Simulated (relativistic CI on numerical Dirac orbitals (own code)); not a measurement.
Radial parameters of Es16+

Computed by Dirac-Coulomb-Breit CI, orbitals from a KLI potential per configuration, a model potential for QED, unscaled Slater integrals (own radial code, finite nucleus).

Slater integrals F^k, G^k are unscaled and averaged over j, outside the closed core [Xe] 4f14 5d10; ζ comes from projecting the Hamiltonian with its Breit term on Σ l·s of the shell.

- 5f3 6s2: F^2(5f,5f) = 120290, F^4(5f,5f) = 81203, F^6(5f,5f) = 60720, ζ(5f) = 5856.6 cm⁻¹; <r>(5f) = 0.8554, <r^2>(5f) = 0.8339 (bohr units).
- 5f2 6s2 6p: F^2(5f,5f) = 121160, F^4(5f,5f) = 81830, F^6(5f,5f) = 61213, ζ(5f) = 6102.9, F^2(5f,6p) = 81368, G^2(5f,6p) = 39867, G^4(5f,6p) = 32777, ζ(6p) = 151140 cm⁻¹; <r>(5f) = 0.8489, <r^2>(5f) = 0.8213, <r>(6p) = 1.218, <r^2>(6p) = 1.648 (bohr units).
- 5f3 6s 6p: F^2(5f,5f) = 120580, F^4(5f,5f) = 81413, F^6(5f,5f) = 60886, ζ(5f) = 5987.2, G^3(5f,6s) = 51671, F^2(5f,6p) = 81160, G^2(5f,6p) = 40022, G^4(5f,6p) = 32850, G^1(6s,6p) = 107530, ζ(6p) = 147540 cm⁻¹; <r>(5f) = 0.8533, <r^2>(5f) = 0.8298, <r>(6s) = 1.091, <r^2>(6s) = 1.32, <r>(6p) = 1.222, <r^2>(6p) = 1.66 (bohr units).

In this model ζ of a weakly bound d, f or g electron outside closed shells comes out too small, for d by up to a factor of two or three and at times with the wrong sign; that of an outer p electron is too small as well.

Averages of the first 10 configurations, taken without configuration mixing, which lowers the lowest level and can move excited configurations by several eV; other configurations of the list can lie among them:

| Configuration | Parity | States | Average energy above the lowest level (eV) |
| --- | --- | --- | --- |
| 5f3 6s2 | odd | 364 | 9.3 |
| 5f2 6s2 6p | odd | 546 | 24.7 |
| 5f3 6s 6p | even | 4368 | 55.6 |
| 5f5 | odd | 2002 | 73.1 |
| 5f4 6s | even | 2002 | 40.3 |
| 5f2 6s 6p2 | even | 2730 | 72.9 |
| 5f 6s2 6p 6d | even | 840 | 101.3 |
| 5f2 6s2 5g | even | 1638 | 131.5 |
| 5f2 6s2 6d | even | 910 | 83.5 |
| 5f 6s2 6p 7s | even | 168 | 134.9 |

Timing: the run behind this took 3.6 s of wall time on one thread of Arm Neoverse N1. The host was shared with other jobs, which can slow a run.
